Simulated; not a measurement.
All-electron atom: Rn61+ in [Ar] 3d6 5s1 (not the ground configuration).

Calculated with a radial shooting solver on a logarithmic mesh with Libxc functionals: Dirac Kohn-Sham, PBE, spin-unpolarised, spherical densities, point nucleus; open shells fill j = l - 1/2 first.

Energy parts (hartree):
part                       energy
total                 -19976.2446
kinetic                24290.8791
electron-nucleus      -46753.0154
Hartree                 2750.1061
exchange-correlation    -264.2144

Orbitals (lengths in bohr, moments of r in powers of bohr; r(max) is where P^2 peaks; r(90%) holds 90 % of the orbital's charge):
orbital	occ.	eigenvalue (hartree)	<r^2>	r(90%)	r(max)
1s1/2	2	-3774.224	0.0003147	0.0277	0.009112
2s1/2	2	-810.5857	0.004648	0.0979	0.05351
2p1/2	2	-786.5760	0.003244	0.0853	0.03880
2p3/2	4	-684.5498	0.004393	0.0975	0.04693
3s1/2	2	-300.2537	0.02817	0.230	0.1478
3p1/2	2	-290.2668	0.02524	0.221	0.1370
3p3/2	4	-265.0217	0.03043	0.241	0.1522
3d3/2	4	-250.2901	0.02250	0.214	0.1166
3d5/2	2	-244.8026	0.02386	0.220	0.1207
5s1/2	1	-92.59970	0.2790	0.691	0.5224

The highest occupied level is 5s1/2 at -2519.8 eV. Summed over all electrons, <r^2> = 0.6793 bohr^2, which gives a Langevin (diamagnetic) susceptibility term of -0.538 x 10^-6 cm^3/mol. The density falls to 0.001 e/bohr^3 at r = 1.02 bohr.

Timing: the run behind this took 0.11 s of wall time on one thread (processor not recorded).
